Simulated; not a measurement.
Basis sets compared for Cu(AsMe3)(CN) (C₄H₉AsCuN). Total charge 0; singlet. Geometry r2SCAN-D4/def2-SVP. The program on 2 threads of AMD EPYC 7R13 on a shared host and a share (18 GiB) of an NVIDIA H100 80GB HBM3; times are rough, and most runs start from earlier orbitals.

```xyz
16

Cu   -1.234    0.982    1.658
As   -0.006    0.008    0.008
C     0.085    0.952   -1.691
C     1.880   -0.292    0.383
C    -0.571   -1.765   -0.566
H     0.701    0.391   -2.410
H     0.521    1.948   -1.531
H    -0.931    1.076   -2.094
H     2.365    0.671    0.599
H     1.977   -0.938    1.268
H     2.372   -0.769   -0.477
H    -0.541   -2.451    0.293
H    -1.605   -1.714   -0.936
H     0.089   -2.140   -1.362
C    -2.234    1.772    3.004
N    -2.867    2.270    3.854
```

The 6-31G sets use Cartesian d functions. LC-ωPBE has ω = 0.4 bohr⁻¹.

Binding counts from free atoms (Cu doublet, As quartet, C triplet, H doublet, N quartet) in the same basis, without a counterpoise term.

```csv
level,functions,energy (Eh),HOMO (eV),LUMO (eV),binding per atom (eV),wall time
HF/STO-3G,70,-4038.1949,-3.34,2.95,–,5.5 s
HF/6-31G,121,-4083.5758,-9.92,1.95,2.67,3.7 s
HF/def2-TZVP,302,-4084.4009,-10.47,1.98,2.74,2.2 s
PBE-D4/def2-SVP,178,-4087.4983,-5.50,-1.10,4.03,5.5 s
PBE-D4/def2-TZVP,302,-4088.2716,-5.81,-1.43,3.99,3.2 s
PBE0-D4/def2-SVP,178,-4087.5912,-6.99,-0.27,3.93,9 s
PBE0-D4/def2-TZVP (with forces),302,-4088.3491,-7.25,-0.58,3.90,3.7 s
LC-ωPBE/def2-TZVP,302,-4088.4663,-10.06,1.52,3.88,3.3 s
```

**Question.** Estimate the rows for PBE-D4/def2-TZVPD, PBE0-D4/def2-TZVPD, LC-ωPBE/def2-TZVPD.

**Answer.** 
| level | functions | energy (Eh) | HOMO (eV) | LUMO (eV) | binding per atom (eV) | wall time |
| --- | --- | --- | --- | --- | --- | --- |
| PBE-D4/def2-TZVPD | 368 | -4088.2736 | -5.84 | -1.72 | 3.99 | 2.5 s |
| PBE0-D4/def2-TZVPD | 368 | -4088.3508 | -7.27 | -0.96 | 3.90 | 2.8 s |
| LC-ωPBE/def2-TZVPD | 368 | -4088.4682 | -10.08 | 0.84 | 3.88 | 3 s |
